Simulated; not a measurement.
Reactions of C5H10O2 (`CCCCC(=O)O`).

Isolated molecules relaxed with PBE0-D4/def2-TZVP; ΔE leaves out vibrations. CBS: MP2 limit from def2 TZ/QZ plus the TZ coupled-cluster correction, frozen cores. This one scheme is used for every species. Functionals use def2-TZVPP. B3LYP here is the variant with VWN-RPA as its local correlation; programs differ in this. For Ge outer-core shells are correlated without core-valence functions, which leaves a few kJ/mol of doubt a bond. Scalar relativity is left out up to krypton. Each species was taken in one conformer, which may not be the lowest.

```tsv
reaction	CCSD/CBS(def2) (kcal/mol)	MP2/CBS(def2) (kcal/mol)	PBE0-D4 (kcal/mol)	B3LYP-D4 (kcal/mol)
`CCCCC(=O)O` + H₂S → `O=C(O)CS` + propane	6.2	5.6	5.1	4.5
`CCCCC(=O)O` + `[NH2][GeH3]` → `CC[NH][GeH3]` + `CCC(=O)O`	7.7	8.2	7.3	6.5
`CCCCC(=O)O` + `CCCCC` → `CCCC(CC)CC` + acetic acid	0.8	-0.3	0.9	0.9
`CCCCC(=O)O` + CH₃OH → `COCC(=O)O` + propane	12.0	13.2	10.7	9.3
`CCCCC(=O)O` + H₂ → `CCCC(=O)O` + CH₄	-16.1	-14.7	-15.7	-16.5
`CCCCC(=O)O` → `CCCC(=O)OC`	10.6	11.8	10.6	9.1
`CCCCC(=O)O` + CH₃OH → `CCCCOC` + `O=CO`	14.4	15.2	14.0	12.6
`CCCCC(=O)O` + `[SiH3][GeH2][Cl]` → `[CH3][GeH]([SiH3])[Cl]` + `CCCC(=O)O`	-8.5	-9.7	-8.2	-8.6
`CCCCC(=O)O` + H₂ → `CCC(=O)O` + ethane	-14.9	-12.7	-14.7	-15.2
`CCCCC(=O)O` → `CC(C)(C)OC=O`	10.6	9.9	11.4	9.3
```

(1) Give the CCSD(T)/CBS values in the same order. (Best estimate.)

Largest T1 diagnostic: 0.016, for `O=CO`.

Results:

(1) The program gave: 6.1, 7.7, 0.3, 12.0, -15.3, 10.6, 14.4, -8.7, -13.7, 9.7 kcal/mol.

Wall-clock times of runs on species here (2 to 26 atoms): PBE0-D4/def2-TZVPP single point (22 runs), 0.05 to 8 s each on 2 to 6 threads, plus one NVIDIA H100 GPU for 7 of the runs; PBE0-D4/def2-TZVP vibrational analysis (14 runs), 0.15 s to 3.4 min each on 2 to 4 threads, plus one NVIDIA H100 GPU for one of the runs. They ran on various AMD EPYC and Arm Neoverse processors (where recorded). Some hosts and some GPUs were shared with other jobs. The program was a development build.
